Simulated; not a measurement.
Ga2(mu-OiPr)2(Me)4 (C₁₀H₂₆Ga₂O₂), SMILES [O]([Ga]([CH3])[CH3])C(C)C.[O]([Ga]([CH3])[CH3])C(C)C (of the two monomers; the molecule is their bridged dimer), neutral, multiplicity 1.

Geometry: PBE-D3(BJ)/def2-SVP. One conformer was computed; it need not be the lowest.

Level of theory: the program with PBE-D3(BJ)/def2-SVP.

Each state was relaxed at this level (stationary points, no frequency check), unrestricted for open shells, gas phase, no zero-point terms. λ is the four-point inner reorganisation energy.

Computed ionisation, attachment and triplet energies that can be given, with their reorganisation energies:
| quantity | at the neutral's geometry (eV) | adiabatic (eV) | at the other state's geometry (eV) | relaxation of that state (meV) | relaxation of the neutral (meV) | λ (meV) |
|---|---|---|---|---|---|---|
| ionisation energy | 7.55 | 7.42 | 7.30 | 120 | 123 | 244 |
